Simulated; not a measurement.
cis-NiI2(py)2 (C10H10I2N2Ni), 25 atoms. Hardware: 2 threads of AMD EPYC 7R13 on a shared host and a share (18 GiB) of an NVIDIA H100 80GB HBM3.

In the def2 sets I takes a core potential; there is no spin–orbit coupling. Correlated methods freeze 25 core orbitals; core or outer-core shells of I, Ni are correlated, in sets that lack core-valence functions. Single mean-field runs in def2-TZVP are fitted with def2-universal-jkfit.

(1) How many basis functions does each of these runs have, and roughly what does it cost? r2SCAN-D4/def2-TZVP, charge 0 singlet, energy, from earlier orbitals; PBE-D4/def2-SVP, charge 0 singlet, relaxation, 22 steps; PBE-D4/def2-TZVP, charge 0 singlet, energy and forces, from earlier orbitals; B97M-V/def2-TZVP, charge 0 singlet, energy, from earlier orbitals; PBE-D4/def2-SVP, charge 0 singlet, energy, from earlier orbitals; RPA@PBE/def2-TZVP, charge 0 singlet, energy, from earlier orbitals; PBE0-D4/def2-SVP, charge 0 singlet, energy, from earlier orbitals; PBE0-D4/def2-TZVP, charge 0 singlet, energy, from earlier orbitals; MP2/def2-TZVP, charge 0 singlet, energy, from earlier orbitals.

Results:

(1) Other jobs shared the machine, so times can vary by a factor of up to 3.

| run | functions | fitting or Cholesky vectors | wall time | peak host memory (GiB) |
| --- | --- | --- | --- | --- |
| PBE-D4/def2-SVP, charge 0 singlet, energy, from earlier orbitals | 301 | 3528 | 2.6 s | 1 |
| PBE0-D4/def2-TZVP, charge 0 singlet, energy, from earlier orbitals | 577 | 1784 | 3.5 s | 1 |
| PBE0-D4/def2-SVP, charge 0 singlet, energy, from earlier orbitals | 301 | 3270 | 3.6 s | 1 |
| r2SCAN-D4/def2-TZVP, charge 0 singlet, energy, from earlier orbitals | 577 | 1784 | 4.9 s | 1.1 |
| PBE-D4/def2-TZVP, charge 0 singlet, energy and forces, from earlier orbitals | 577 | 1784 | 5.5 s | 1 |
| B97M-V/def2-TZVP, charge 0 singlet, energy, from earlier orbitals | 577 | 1784 | 6 s | 1.2 |
| MP2/def2-TZVP, charge 0 singlet, energy, from earlier orbitals | 577 | 4284 | 7.5 s | 1.2 |
| RPA@PBE/def2-TZVP, charge 0 singlet, energy, from earlier orbitals | 577 | 4284 | 10 s | 4 |
| PBE-D4/def2-SVP, charge 0 singlet, relaxation, 22 steps | 301 | 3528 | 75 s | 1 |
